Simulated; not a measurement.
HOSi (SMILES O=[SiH]), doublet, at a GFN2-xTB geometry.

The input:
Input:
```yaml
crystal:
  periodic: [false, false, false]
  atoms:
    - {symbol: O, position_ang: [0.93516458, -0.41718063, -0.00427454]}
    - {symbol: Si, position_ang: [-0.41130666, 0.26471841, 0.00831062]}
    - {symbol: H, position_ang: [-1.72302340, -0.36861259, -0.08215239]}
basis:
  gaussian:
    orbitals: def2-TZVP
magnetization: {spin_polarized: true, initial_magnetization: 1}
correlation: {method: mp2}
```

What SCF-reference <S^2> does the program with MP2/def2-TZVP give?

0.766

What is the computed number of basis functions (MP2/def2-TZVP)?

74

What is the computed MP2 correlation energy (MP2/def2-TZVP)?

-0.3324 Eh

What total energy does MP2/def2-TZVP give?

-364.704199 Ha
